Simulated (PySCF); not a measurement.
A GIAO shielding run with PySCF 2.14.0 with density-fitted response routines (density fitting, non-relativistic, gas phase) on `FC[SiH2]O[SiH2][SiH3]`, CH9FOSi3:

```
{"job": {"kind": "nmr", "xc": "mPW1PW91", "basis": "pcSseg-1", "pop": false}, "charge": 0, "multiplicity": 1}
F     -1.504688    -0.081263    -1.329386
C     -2.188197     0.621603    -0.346919
Si    -0.915599     1.267502     0.898695
O     -0.035420    -0.027897     1.436075
Si     0.848618    -1.292372     0.791280
Si     2.138882    -0.566310    -1.032647
H     -2.770028     1.431947    -0.821131
H     -2.907275    -0.061429     0.139700
H     -1.609251     1.909867     2.050432
H     -0.018604     2.249175     0.217878
H     -0.070097    -2.396936     0.377827
H      1.740000    -1.808815     1.872373
H      1.265460    -0.020360    -2.113810
H      2.930309    -1.717858    -1.569607
H      3.090887     0.501530    -0.593143
```

Hardware: 1 thread of an x86-64 server CPU, shared host.

(1) How large is the calculation?

(2) How long does it take?

(3) And these other runs on the same molecule and hardware: GIAO shielding at B3LYP/pcSseg-1; GIAO shielding at B97-D/pcSseg-1; GIAO shielding at KT2/pcSseg-1; GIAO shielding at KT3/pcSseg-1; GIAO shielding at PBE0/pcSseg-1?

## Answers

(1) 74 electrons, 168 basis functions and 946 auxiliary functions.

(2) 15 s of wall time, with 13 SCF cycles and 4 response iterations. Times on a shared host scatter by some tens of per cent.

(3) B3LYP/pcSseg-1: 168 functions, 15 s; B97-D/pcSseg-1: 168 functions, 20 s; KT2/pcSseg-1: 168 functions, 21 s; KT3/pcSseg-1: 168 functions, 20 s; PBE0/pcSseg-1: 168 functions, 16 s.
